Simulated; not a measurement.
Basis-set extrapolation for `O/C=N/BF` (PBE0-D4/def2-TZVP geometry, frozen core). Multiplicity 1, RHF reference.

```tsv
	def2-TZVPP	def2-QZVPP
HF	-293.257448	-293.270703
MP2 correlation	-0.934929	-1.009424
CCSD(T) correlation	-0.987526	not run
```

Energies in hartree. Use E(X) = E(∞) + A·exp(−7.88·√X) for Hartree–Fock and E(X) = E(∞) + B·X^(−2.97) for correlation, with X = 3 and 4, and add CCSD(T) minus MP2 of the smaller set to the MP2 limit.

Problem. What is the CCSD(T) energy at the basis-set limit?

Solution. HF limit: -293.270703 + (-0.013255) × 0.13774 = -293.27253. MP2 limit: -1.009424 + (-0.074495) × 0.74074 = -1.06461. Higher-order term: -0.987526 − (-0.934929) = -0.05260. Total: -294.38974 hartree, 380.1 kJ/mol below CCSD(T)/def2-TZVPP.

Wall-clock times of runs on this molecule (8 atoms): PBE0-D4/def2-TZVPP single point, 1.9 s; PBE0-D4/def2-TZVP vibrational analysis, 85 s. They ran on 2 threads of Arm Neoverse V2. The hosts were shared with other jobs. The program was a development build.
